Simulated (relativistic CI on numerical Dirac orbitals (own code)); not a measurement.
**Calculated levels, Fl⁶⁰⁺**

Method of calculation: Dirac-Coulomb-Breit CI, orbitals from a KLI potential per configuration, model QED (radiative potential, 1s self-energy scaled to tabulated hydrogen-like ionisation energies up to Z = 110 and extrapolated), unscaled Slater integrals (own radial code, finite nucleus).

Configuration list (outside the closed core [Ar] 3d10 4d10): 4s2 4p6 4f8, 4s2 4p6 4f7 5s, 4s2 4p5 4f9, 4s 4p6 4f9, 4p6 4f9 5s. Levels of other configurations are missing.

```csv
No.,Configuration,Term,J,E (cm⁻¹),%,Landé g,Lifetime (s)
41,4s2 4p6 4f8,7F,2,669905,41,1.310,4.07e-07
42,4s2 4p6 4f8,7F,5,672120,41,1.222,5.62e-07
43,4s2 4p6 4f8,7F,0,687660,43,,4.20e-07
44,4s2 4p6 4f8,5L,10,696077,43,1.052,1.15e-06
45,4s2 4p6 4f8,5H,7,696117,42,1.100,8.75e-07
46,4s2 4p6 4f8,5L,9,702752,52,1.075,1.22e-06
47,4s2 4p6 4f8,5L,8,710030,40,1.091,1.28e-06
48,4s2 4p6 4f8,5D,3,713217,21,1.107,5.34e-07
49,4s2 4p6 4f8,5I,4,722787,26,1.015,5.67e-07
50,4s2 4p6 4f8,3O,12,723650,62,1.041,1.45e-01
51,4s2 4p6 4f8,5H,6,724220,41,1.115,7.54e-07
52,4s2 4p6 4f8,3N,11,727337,55,1.043,4.76e-06
53,4s2 4p6 4f8,5F,5,739286,19,1.047,6.46e-07
54,4s2 4p6 4f8,5I,8,742195,30,1.062,1.02e-06
55,4s2 4p6 4f8,5K,9,742648,44,1.065,9.62e-07
56,4s2 4p6 4f8,5H,4,747414,22,1.107,7.91e-07
57,4s2 4p6 4f8,5I,7,752466,38,1.082,1.18e-06
58,4s2 4p6 4f8,5G,6,752964,23,1.056,8.37e-07
59,4s2 4p6 4f8,5G,2,759629,38,0.894,7.38e-07
60,4s2 4p6 4f8,3M,10,760475,72,1.064,6.16e-06
61,4s2 4p6 4f8,5H,3,761356,27,0.857,8.83e-07
62,4s2 4p6 4f8,5I,5,766454,23,1.020,7.40e-07
63,4s2 4p6 4f8,5D,1,770172,32,1.523,7.94e-07
64,4s2 4p6 4f8,5G,4,776842,23,1.074,6.52e-07
65,4s2 4p6 4f8,5F,1,778927,30,1.023,6.02e-07
66,4s2 4p6 4f8,3K,8,780272,44,1.038,3.15e-06
67,4s2 4p6 4f8,5H,7,780804,35,1.115,1.21e-06
68,4s2 4p6 4f8,5P,3,786711,22,1.190,9.36e-07
69,4s2 4p6 4f8,3I,6,788101,26,1.058,1.40e-06
70,4s2 4p6 4f8,3H,5,792698,28,1.026,1.52e-06
```

Energies count from the lowest computed level; lifetimes are radiative, by E1, M1, E2, M2 decay to levels of this space only.

The mean weight of the leading LS term, summed over parents, in these 30 levels is 36 %, and that of the leading jj configuration (from the same eigenvectors) 97 %, so jj coupling describes them better and the LS labels are nominal.

At this charge energies of transitions that change n are usually good to better than 1 %, and those within a shell (Δn = 0) to a few per cent.

LS names give the leading component of a level, which can be under half, so a name can repeat, a term be missing and a line seem to break the LS rules.

Time and hardware: the run behind this took 2.4 s of wall time on one thread (processor not recorded).
